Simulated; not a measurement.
An input meant for Mo(CH)(OH)3 (CH4MoO3) (charge 0, singlet).

```yaml
crystal:
  periodic: [false, false, false]
  atoms:
    - {symbol: Mo, position_ang: [-0.005535, -0.000990, -0.368843]}
    - {symbol: C, position_ang: [0.020681, 0.003504, 1.356917]}
    - {symbol: H, position_ang: [0.037339, 0.006266, 2.453074]}
    - {symbol: O, position_ang: [1.742368, 0.441175, -0.917524]}
    - {symbol: H, position_ang: [2.460053, 0.622187, -0.296990]}
    - {symbol: O, position_ang: [-1.275693, 1.296637, -0.873585]}
    - {symbol: H, position_ang: [-1.774946, 1.822187, -0.235282]}
    - {symbol: O, position_ang: [-0.507246, -1.745050, -0.877328]}
    - {symbol: H, position_ang: [-0.697022, -2.445918, -0.240430]}
basis:
  gaussian: {orbitals: def2-mTZVP}
hamiltonian: {xc: {name: SPW92}}
outputs: {forces: true}
```

```sh
$ dft run in.yaml --threads 4 --pin off --events-out ev --progress --plain --max-ram 3916MiB
```

Output, abridged:

```
Error: YAML parse error: error: line 16 column 1: unknown field `outputs`, expected one of crystal, accuracy, basis, kpoints, hamiltonian, magnetization, projection, total_charge, correlation, batch, efield, external_charges, scf, relax, neb, saddle, md, ramp, phonons, dielectric, real_time, elastic, magnetic_configurations, gw, evaluate, workflow, output, checkpoint, execution
14 |   gaussian: {orbitals: def2-mTZVP}
15 | hamiltonian: {xc: {name: SPW92}}
16 | outputs: {forces: true}
```

(1) What is wrong with this run?

## Answers

(1) The input holds a key that doesn't belong there. The input was rejected before any iteration.

Cost: the calculation behind this (9 atoms in its input) lasted 0.05 s of wall time on 4 threads of Arm Neoverse V2. The host was shared, so the time is rough. The program was a development build.
